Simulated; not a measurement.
Gas-phase electronic energies from the program, PBE0-D4/def2-TZVP geometries. CBS: MP2 limit from def2 TZ/QZ plus the TZ coupled-cluster correction, frozen cores. For Ga outer-core shells are correlated without core-valence functions, which leaves a few kJ/mol of doubt a bond. Scalar relativity is left out up to krypton. Each species was taken in one conformer, which may not be the lowest.

Consider the formal exchange of groups at a C–Ga bond: `C[C](=O)[GaH][SiH3]` + propene → `C=C(C)C(C)=O` + `[SiH3][GaH2]`.

`C[C](=O)[GaH][SiH3]`:

```xyz
12

C     0.049   -2.325    0.612
C    -0.064   -1.208   -0.367
O     0.472   -1.237   -1.464
Ga   -0.929    0.585   -0.485
Si    0.436    2.511   -0.026
H     0.657   -3.141    0.215
H     0.485   -1.944    1.540
H    -0.954   -2.685    0.862
H    -2.334    0.618   -1.184
H     1.852    2.130    0.229
H     0.408    3.508   -1.132
H    -0.078    3.187    1.200
```

`C=CC`:

```xyz
9

C    -1.240   -0.586   -0.194
C    -0.149    0.095   -0.514
C     0.985    0.379    0.408
H    -1.380   -0.995    0.802
H    -2.033   -0.759   -0.912
H    -0.056    0.487   -1.526
H     1.921   -0.032    0.017
H     1.140    1.457    0.520
H     0.811   -0.047    1.398
```

`C=C(C)C(C)=O`:

```xyz
14

C     1.511    0.042    0.198
C     0.225   -0.102    0.517
C    -0.245   -0.435    1.893
C    -0.846    0.065   -0.509
C    -0.474    0.402   -1.929
O    -2.006   -0.073   -0.189
H     2.291   -0.079    0.942
H     1.833    0.284   -0.807
H     0.596   -0.540    2.580
H    -0.918    0.340    2.267
H    -0.823   -1.362    1.889
H     0.073    1.347   -1.976
H     0.169   -0.371   -2.359
H    -1.386    0.482   -2.517
```

`[SiH3][GaH2]`:

Z-matrix (Å, degrees):
```
Si
Ga 1 2.414
H 1 1.492 2 109.0
H 1 1.490 2 111.6 3 -118.4
H 1 1.489 2 113.0 3 119.6
H 2 1.573 1 121.6 3 -101.9
H 2 1.573 1 120.2 3 77.0
```

```
              species  MP2/CBS(def2) energy (Eh)
`C[C](=O)[GaH][SiH3]`                -2368.39399
               `C=CC`                 -117.68950
       `C=C(C)C(C)=O`                 -270.14352
       `[SiH3][GaH2]`                -2215.94631
```

(1) Work out ΔE.

Largest T1 diagnostic among the species: 0.017.

Results:

(1) ΔE = (-270.14352) + (-2215.94631) − (-2368.39399) − (-117.68950) = -0.00634 Eh = -16.6 kJ/mol. CCSD(T)/CBS gives -14.0 kJ/mol.

From PBE to PBE0 (25 % exact exchange), in def2-TZVPP and without D4, ΔE moves by −10.6 kJ/mol. In def2-TZVPP, CCSD(T) changes the Hartree–Fock value by +10.0 kJ/mol (the triples alone add +1.5 kJ/mol) and MP2 changes it by +7.3 kJ/mol.

Wall-clock times of runs on species here (7 to 14 atoms): PBE0-D4/def2-TZVPP single point (4 runs), 1.2 to 4.4 s each; PBE0-D4/def2-TZVP relaxation (4 runs), 7.5 s to 2.1 min each; PBE0-D4/def2-TZVP vibrational analysis (3 runs), 38 s to 4 min each; CCSD(T)/def2-TZVPP single point (4 runs), 11 s to 19 min each. They ran on 2 to 4 threads of Arm Neoverse V1 or Arm Neoverse V2 (where recorded). Some hosts were shared, so the times are rough. The program was a development build.
